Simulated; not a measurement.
Am+, 94 electrons, occupied as [Rn] 5f7 7s1.

Calculated with a radial shooting solver on a logarithmic mesh with Libxc functionals: scalar-relativistic Kohn-Sham, MS2 meta-GGA, spin-polarised, spherical densities, finite nucleus; open shells are filled with parallel spins first (spin-orbit coupling, left out, can overturn this in heavy ions); meta-GGA in the generalised Kohn-Sham scheme; Fermi nuclear charge, rms radius 5.9048 fm.

Energy parts (Ry):
total: -60731.2239
kinetic: 72319.6013
electron-nucleus: -154527.5315
Hartree: 22473.5731
exchange-correlation: -996.8668

Orbitals (lengths in bohr, moments of r in powers of bohr; r(90%) holds 90 % of the orbital's charge):
| orbital | occ. | eigenvalue (Ry) | r(90%) |
|---|---|---|---|
| 1s up | 1 | -9222.469 | 0.0242 |
| 1s down | 1 | -9222.468 | 0.0242 |
| 2s up | 1 | -1747.203 | 0.0854 |
| 2s down | 1 | -1747.201 | 0.0854 |
| 2p up | 3 | -1435.168 | 0.0840 |
| 2p down | 3 | -1435.165 | 0.0840 |
| 3s up | 1 | -446.3870 | 0.207 |
| 3s down | 1 | -446.3487 | 0.207 |
| 3p up | 3 | -360.2677 | 0.218 |
| 3p down | 3 | -360.2218 | 0.218 |
| 3d up | 5 | -289.0341 | 0.206 |
| 3d down | 5 | -288.9937 | 0.206 |
| 4s up | 1 | -116.4121 | 0.434 |
| 4s down | 1 | -116.3843 | 0.434 |
| 4p up | 3 | -88.26452 | 0.474 |
| 4p down | 3 | -88.23980 | 0.474 |
| 4d up | 5 | -61.10951 | 0.503 |
| 4d down | 5 | -61.07534 | 0.503 |
| 4f up | 7 | -32.87256 | 0.515 |
| 4f down | 7 | -32.81407 | 0.515 |
| 5s up | 1 | -26.45040 | 0.884 |
| 5s down | 1 | -26.29896 | 0.882 |
| 5p up | 3 | -17.68783 | 1.01 |
| 5p down | 3 | -17.48430 | 1.00 |
| 5d up | 5 | -8.73507 | 1.20 |
| 5d down | 5 | -8.46241 | 1.20 |
| 6s up | 1 | -4.27034 | 1.97 |
| 6s down | 1 | -4.01538 | 2.01 |
| 6p up | 3 | -2.21935 | 2.51 |
| 6p down | 3 | -2.02620 | 2.55 |
| 5f up | 7 | -0.73510 | 2.17 |
| 7s up | 1 | -0.69554 | 5.27 |
| 5f down | 0 | -0.42167 | 2.35 |

The highest occupied level is 7s up at -9.463 eV. Spin moment in Bohr magnetons: 8. The density falls to 0.001 e/bohr^3 at r = 4.49 bohr. The electron density at the nucleus is 8.747e+06 e/bohr^3 (large components only).

Timing: the run behind this needed 0.4 s (wall time) on one thread (processor not recorded).
